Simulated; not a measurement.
Kr+, configuration [Ar] 3d10 4s2 4p4 4f1 (not the ground configuration). All-electron calculation, Dirac Kohn-Sham, PBE, spin-unpolarised, spherical densities, finite nucleus; open shells fill j = l - 1/2 first; Fermi nuclear charge, rms radius 4.1884 fm. Program: a radial shooting solver on a logarithmic mesh with Libxc functionals.

Normalised radial functions P(r) = r R(r) (large component), r in bohr:

| r | 3d5/2 | 4p1/2 |
|---|---|---|
| 0.003583 | 0.0000 | 0.0032 |
| 0.004895 | 0.0001 | 0.0054 |
| 0.006688 | 0.0002 | 0.0090 |
| 0.009136 | 0.0006 | 0.0151 |
| 0.01248 | 0.0014 | 0.0253 |
| 0.01719 | 0.0034 | 0.0423 |
| 0.02348 | 0.0080 | 0.0682 |
| 0.03208 | 0.0184 | 0.1058 |
| 0.04383 | 0.0411 | 0.1552 |
| 0.05987 | 0.0879 | 0.2095 |
| 0.08245 | 0.1807 | 0.2494 |
| 0.1126 | 0.3393 | 0.2366 |
| 0.1539 | 0.5811 | 0.1324 |
| 0.2102 | 0.8879 | -0.0711 |
| 0.2895 | 1.1879 | -0.3072 |
| 0.3955 | 1.3360 | -0.4077 |
| 0.5404 | 1.2406 | -0.2427 |
| 0.7382 | 0.9283 | 0.1646 |
| 1.009 | 0.5412 | 0.6097 |
| 1.389 | 0.2277 | 0.8460 |
| 1.897 | 0.0658 | 0.7437 |
| 2.592 | 0.0112 | 0.4383 |
| 3.541 | 0.0009 | 0.1674 |
| 4.838 | 0.0000 | 0.0370 |
| 6.662 | 0.0000 | 0.0039 |
| 9.102 | 0.0000 | 0.0002 |
| 12.43 | 0.0000 | 0.0000 |
| 16.99 | 0.0000 | 0.0000 |
| 23.21 | 0.0000 | 0.0000 |

3d5/2: eigenvalue -102.57 eV, 0 radial nodes, <r> = 0.556 bohr, 90 % of the charge inside 0.910 bohr. 4p1/2: eigenvalue -27.890 eV, 2 radial nodes at r = 0.191, 0.660 bohr, <r> = 1.72 bohr, 90 % of the charge inside 2.57 bohr.

Time and hardware: the calculation behind this took 0.13 s (wall time) on one thread (processor not recorded).
